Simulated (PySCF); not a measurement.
Several orderings of computed values.

All species are isolated and taken at one optimised geometry, non-relativistic unless stated; the electronic structure was computed with PySCF and density fitting.

The conformers computed, where there is a choice (atom-mapped SMILES and torsion angles):
- `[NH2:1][C:2](=[S:3])[CH2:4][F:5]`: N1–C2–C4–F5 0°, H–N1–C2–S3 180°, H–N1–C2–S3 0°
- `[CH3:1][CH2:2][c:3]1[cH:4][cH:5][n:6][o:7]1`: C1–C2–C3–C4 -94°
- `[CH2:1]=[CH:2]/[CH:3]=[N:4]\[CH3:5]`: C1–C2–C3–N4 180°
- `[CH:1]#[C:2][CH2:3][NH:4][CH3:5]`: C2–C3–N4–C5 65°
- `[CH2:1][C@H:2]([C:3]#[N:4])[CH2:5][CH3:6]`: C1–C2–C5–C6 180°
- `[CH3:1][C:2](=[O:3])[NH:4][C:5]1=[CH:6][CH2:7]1`: C1–C2–N4–C5 180°, C2–N4–C5–C6 0°
- `[CH2+:1][CH:2]/[CH:3]=[N:4]\[CH3:5]`: C1–C2–C3–N4 180°
- `[CH:1]#[C:2][CH:3][CH2:4][CH2:5][NH2:6]`: C2–C3–C4–C5 55°, C3–C4–C5–N6 63°, H–N6–C5–C4 -62°, H–N6–C5–C4 58°
- `[CH3:1]/[N:2]=[CH:3]/[C@@H:4]1[CH:5][CH2:6]1`: N2–C3–C4–C5 45°
- `[CH3:1][C:2]#[C:3][SiH2:4][N:5]([SiH3:6])[C:7]=[O:8]`: C3–Si4–N5–Si6 82°, Si4–N5–C7–O8 -1°
- `[CH3:1][CH2:2][C:3]([CH3:4])[C:5]#[N:6]`: C1–C2–C3–C4 80°

Problem. Rank by HOMO energy, highest first (PBE0/def2-SVPD at GFN2-xTB geometries).
A. `CCc1ccno1`
B. `Fc1ncsn1`
C. `NC(CF)=S`
D. `C=C/C=N\C`

Solution. C (-6.51 eV), D (-6.93 eV), A (-7.40 eV), B (-8.25 eV).

Problem. By how much do the two ends of that ranking differ?

Solution. By 1.74 eV, between `NC(=S)CF` and `Fc1ncsn1`.

Problem. Rank by smallest rotational constant, lowest first (GFN2-xTB).
A. `[CH2+][CH]/C=N\C` [radical]
B. `C#CCNC`
C. `C=C/C=N\C`
D. `CC(=O)NC1=CC1`
E. `[CH2][C@H](C#N)CC` [radical]
F. `p1ccc(C)cc1C#N`
G. `CCc1ccno1`

Solution. F (0.774 GHz), D (1.349 GHz), G (1.717 GHz), E (2.035 GHz), A (2.301 GHz), C (2.493 GHz), B (2.800 GHz).

Problem. Give the two extremes of that set in cm⁻¹.

Solution. `Cc1ccpc(C#N)c1`: 0.0258 cm⁻¹; `C#CCNC`: 0.0934 cm⁻¹.

Problem. Rank by isotropic g value, highest first (unrestricted B3LYP/pcH-1, mean-field spin–orbit at GFN2-xTB geometries).
A. `C#C[CH]CCN` [radical]
B. `C([C@H](CC)[CH2])#N` [radical]
C. `[CH2+][CH]/C=N\C` [radical]
D. `CC#C[SiH2]N([SiH3])[C]=O` [radical]
E. `CC[C](C)C#N` [radical]
F. `N(/C)=C\[C@H]1C[CH]1` [radical]

Solution. C (2.00309), E (2.00298), A (2.00280), F (2.00269), B (2.00259), D (2.00184).

Problem. Give the two extremes of that set as shifts from the free-electron value 2.002319.

Solution. `CC#C[SiH2]N([SiH3])[C]=O` [doublet state]: -470 ppm; `[CH2+][CH]/C=N\C` [charge +1 and doublet state]: +770 ppm.

Problem. Rank by lowest triplet excitation (Tamm–Dancoff), highest first (TDA PBE0/def2-SVPD at GFN2-xTB geometries).
A. `CCc1ccno1`
B. `C#CCNC`
C. `C=C/C=N\C`
D. `c1(F)nscn1`

Solution. B (5.35 eV), A (4.24 eV), D (3.95 eV), C (3.20 eV).

Problem. Give the two extremes of that set in kJ/mol.

Solution. `C=C/C=N\C`: 309 kJ/mol; `C#CCNC`: 516 kJ/mol.

Problem. Rank by lowest singlet excitation, lowest first (TDDFT PBE0/def2-SVPD at GFN2-xTB geometries).
A. `CCc1ccno1`
B. `Fc1ncsn1`
C. `C#CCNC`
D. `FCC(=S)N`

Solution. D (3.54 eV), B (5.38 eV), C (6.06 eV), A (6.39 eV).

Problem. Rank by dipole moment, lowest first (PBE0/def2-SVPD at GFN2-xTB geometries).
A. `C=C/C=N\C`
B. `CCc1ccno1`
C. `C#CCNC`
D. `Fc1ncsn1`

Solution. C (0.57 D), A (2.19 D), D (2.99 D), B (3.31 D).

Problem. By how much do the two ends of that ranking differ?

Solution. By 2.74 D, between `CCc1ccno1` and `C#CCNC`.

Time and hardware: 13 timed runs behind this (inputs of 7 to 16 atoms) needed 12 s to 1.9 min of wall time each (median 31 s), on one thread of Arm Neoverse V1 or Arm Neoverse V2 (where recorded). Of these: TDDFT PBE0/def2-SVPD (5 runs, 7 to 14 atoms), 12 to 25 s each; TDDFT B3LYP/def2-SVPD (15 atoms), 1.8 min. Each time covers all that its run computed. Some hosts were shared with other jobs.
